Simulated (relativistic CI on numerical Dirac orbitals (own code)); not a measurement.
## Forbidden transitions in Pa⁶²⁺

Method of calculation: Dirac-Coulomb-Breit CI, separate exchange-only KLI orbitals for each configuration, model QED, unscaled Slater integrals (own radial code, finite nucleus).

Configuration list (outside the closed core [Ar]): 3d10.4s, 3d10.4p, 3d10.4d, 3d10.4f, 3d10.5s, 3d10.5p, 3d10.5d, 3d10.5f, 3d10.5g, 3d9.4p2, 3d9.4s2, 3d10.6s, 3d8.4s.4p2, 3d10.6p, 3d9.4p.4d, 3d10.6d, 3d10.6f, 3d9.4p.4f, 3d9.4s.4p, 3d8.4s.4d2, 3d9.4d2, 3d10.7s, 3d9.4d.4f, 3d8.4s.4f2, 3d9.4s.4d, 3d9.4f2, 3d10.8s, 3d9.4s.4f, 3d8.4s2.4p, 3d9.4s.5s, 3d8.4s2.4d, 3d9.4s.5p, 3d8.4s2.4f, 3d9.4s.5d, 3d8.4s.4p.4d, 3d9.4s.5f. Levels of other configurations are missing.

```
λ vac (Å)                   Lower                     Upper  Type   A (s⁻¹)  E lower (10³ cm⁻¹)  E upper (10³ cm⁻¹)
   3.4864      3d10.4s 2S_1/2 [1]   3d9.4s.4f 2D°_5/2 [139]    M2  8.68e+09                 0.0             28683.0
   3.4885     3d10.4p 2P°_1/2 [2]    3d9.4p.4f 2F_5/2 [184]    M2  9.11e+09              1173.2             29838.9
   3.5427     3d10.4p 2P°_1/2 [2]   3d9.4p.4d 4F°_5/2 [161]    E2  2.72e+10              1173.2             29400.2
   3.5444      3d10.4s 2S_1/2 [1]    3d9.4s.4d 4D_5/2 [114]    E2  3.08e+10                 0.0             28213.4
   3.7174      3d10.4d 2D_5/2 [5]      3d9.4d2 2G_9/2 [365]    E2  4.51e+10              5818.8             32719.2
   3.7186      3d10.4d 2D_5/2 [5]      3d9.4d2 2P_3/2 [364]    E2  1.49e+11              5818.8             32710.6
   3.7214      3d10.4s 2S_1/2 [1]     3d9.4s.4d 2D_5/2 [76]    E2  3.47e+10                 0.0             26871.8
   3.7220      3d10.4s 2S_1/2 [1]     3d9.4s.4d 2P_3/2 [75]    E2  9.83e+10                 0.0             26867.2
   3.7299     3d10.4p 2P°_1/2 [2]   3d9.4p.4d 2F°_5/2 [108]    E2  1.20e+11              1173.2             27983.7
   3.7306     3d10.4p 2P°_1/2 [2]   3d9.4p.4d 2P°_3/2 [106]    E2  1.23e+11              1173.2             27978.6
   3.7321      3d10.4s 2S_1/2 [1]     3d9.4s.4d 2D_5/2 [73]    E2  9.18e+10                 0.0             26794.5
   3.7342     3d10.4p 2P°_3/2 [3]   3d9.4p.4d 2D°_5/2 [231]    E2  7.83e+10              3630.0             30409.4
   3.8210     3d10.4p 2P°_1/2 [2]    3d9.4p.4d 4F°_5/2 [89]    E2  1.76e+10              1173.2             27344.1
   3.8264     3d10.4p 2P°_1/2 [2]    3d9.4p.4d 4D°_3/2 [87]    E2  1.09e+10              1173.2             27307.5
   4.4458     3d10.4f 2F°_7/2 [7]   3d9.4s.4f 2G°_7/2 [221]    E2  1.39e+10              7734.5             30227.6
   4.4483     3d10.4f 2F°_7/2 [7]   3d9.4s.4f 2F°_5/2 [220]    E2  1.63e+10              7734.5             30214.7
   4.4495      3d10.4s 2S_1/2 [1]       3d9.4s2 2D_3/2 [25]    E2  2.72e+10                 0.0             22474.5
   4.4498     3d10.4f 2F°_5/2 [6]   3d9.4s.4f 4G°_7/2 [211]    E2  1.98e+10              7584.6             30057.4
   4.4535     3d10.4f 2F°_7/2 [7]   3d9.4s.4f 2G°_9/2 [219]    E2  2.25e+10              7734.5             30188.7
   4.4592     3d10.4f 2F°_7/2 [7]   3d9.4s.4f 4F°_7/2 [217]    E2  8.67e+09              7734.5             30160.1
   4.4616     3d10.4f 2F°_5/2 [6]   3d9.4s.4f 2D°_5/2 [208]    E2  1.28e+10              7584.6             29998.3
   4.4650     3d10.4p 2P°_1/2 [2]    3d9.4s.4p 2F°_5/2 [32]    E2  2.17e+10              1173.2             23569.8
   4.4653     3d10.4f 2F°_7/2 [7]  3d9.4s.4f 2H°_11/2 [215]    E2  2.19e+10              7734.5             30129.3
   4.4658     3d10.4f 2F°_5/2 [6]   3d9.4s.4f 2H°_9/2 [203]    E2  2.08e+10              7584.6             29977.2
   4.4687      3d10.4d 2D_5/2 [5]    3d9.4s.4d 2G_9/2 [113]    E2  2.23e+10              5818.8             28196.4
   4.4726     3d10.4p 2P°_3/2 [3]    3d9.4s.4p 4D°_5/2 [56]    E2  1.05e+10              3630.0             25988.2
   4.4766     3d10.4p 2P°_3/2 [3]    3d9.4s.4p 2F°_7/2 [55]    E2  2.25e+10              3630.0             25968.2
   4.7492     3d10.4f 2F°_7/2 [7]   3d9.4s.4f 2G°_9/2 [149]    E2  2.01e+10              7734.5             28790.8
   4.7503     3d10.4f 2F°_7/2 [7]   3d9.4s.4f 2F°_5/2 [148]    E2  1.35e+10              7734.5             28785.9
   4.7546      3d10.4s 2S_1/2 [1]       3d9.4s2 2D_5/2 [17]    E2  2.45e+10                 0.0             21032.5
   4.7587     3d10.4f 2F°_5/2 [6]   3d9.4s.4f 2G°_7/2 [137]    E2  2.85e+10              7584.6             28598.9
   4.7596     3d10.4f 2F°_7/2 [7]   3d9.4s.4f 2F°_7/2 [145]    E2  2.11e+10              7734.5             28744.8
   4.7602     3d10.4f 2F°_5/2 [6]   3d9.4s.4f 2F°_5/2 [136]    E2  2.64e+10              7584.6             28592.2
   4.7654     3d10.4f 2F°_7/2 [7]   3d9.4s.4f 4F°_9/2 [142]    E2  8.76e+09              7734.5             28719.1
   4.7669     3d10.4f 2F°_7/2 [7]  3d9.4s.4f 2H°_11/2 [141]    E2  2.67e+10              7734.5             28712.6
   4.7674      3d10.4d 2D_5/2 [5]     3d9.4s.4d 2D_5/2 [73]    E2  2.12e+10              5818.8             26794.5
   4.7676     3d10.4f 2F°_5/2 [6]   3d9.4s.4f 2D°_3/2 [133]    E2  2.36e+10              7584.6             28559.7
   4.7689     3d10.4p 2P°_1/2 [2]    3d9.4s.4p 2P°_3/2 [23]    E2  2.82e+10              1173.2             22142.6
   4.7714     3d10.4p 2P°_1/2 [2]    3d9.4s.4p 2F°_5/2 [22]    E2  2.15e+10              1173.2             22131.3
   4.7736     3d10.4f 2F°_5/2 [6]   3d9.4s.4f 2H°_9/2 [131]    E2  2.28e+10              7584.6             28533.1
   4.7736     3d10.4f 2F°_7/2 [7]   3d9.4s.4f 2D°_5/2 [139]    E2  1.47e+10              7734.5             28683.0
   4.7799     3d10.4p 2P°_3/2 [3]    3d9.4s.4p 4D°_7/2 [38]    E2  1.24e+10              3630.0             24550.9
   4.7820     3d10.4p 2P°_3/2 [3]    3d9.4s.4p 2D°_5/2 [36]    E2  1.51e+10              3630.0             24541.6
   4.7921     3d10.4p 2P°_1/2 [2]    3d9.4s.4p 4P°_5/2 [20]    E2  7.37e+09              1173.2             22041.0
   42.188  3d9.4s.4p 2F°_7/2 [21]    3d9.4s.4p 4F°_9/2 [35]    M1  1.22e+08             22125.8             24496.2
```

Terms are leading LS components. Brackets give the number of a level in order of energy, since labels repeat. The list gives strong lines, with weight on those to low levels, among the lowest 400 of 3396 levels, so that lines to higher ones, which can be the strongest, are missing. Levels whose partners in the same complex of configurations lie outside the list can be far off, and so can their lines. Rates are taken at the computed energies, electric ones in the length gauge.

At this charge energies of transitions that change n are usually good to better than 1 %, and those within a shell (Δn = 0) to a few per cent.

LS names give the leading component of a level, which can be under half, so a name can repeat, a term be missing and a line seem to break the LS rules.

Timing: the calculation behind this took 4.6 s on one thread (processor not recorded).
